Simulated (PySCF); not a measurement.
**Correlation energy of Rf⁸⁰⁺ (rutherfordium, charge +80)**

[Ar] 3d6, high-spin 5D determinant. Calculation: PySCF 2.14, in an uncontracted even-tempered set (16 s from 30 bohr⁻², ratio 2.5; 13 p from 38 bohr⁻², ratio 2.5; 7 d from 38 bohr⁻², ratio 2.5; 4 f from 140 bohr⁻², ratio 2.7; 3 g from 210 bohr⁻², ratio 2.7); the spin-free X2C one-electron Hamiltonian (Gaussian nucleus). Frozen: [Ne]; 14 electrons correlated; the 23 highest virtual orbitals of each spin left out.

```tsv
level	correlation energy (mhartree)
CCSD	-583.20
(T)	-0.25
CCSD(T)	-583.45
```

Diagnostics: T1 = 5.2e-05, D1 = 0.0001, largest double amplitude 0.010.

Problem. Is a single reference adequate?

Solution. Yes, within this model without spin-orbit coupling: T1 lies below 0.03 and no double amplitude reaches 0.07.

At this charge the one-electron X2C treatment keeps the bare 1/r₁₂, with no two-electron picture change or Breit term. The effect here is smaller than on the frozen 1s shell; and a scalar Hamiltonian misses the large spin-orbit splitting of the p shells, which matters for ns² → np² pairs.

Spin-orbit coupling is strong in this species, so the high-spin LS determinant is a model state.
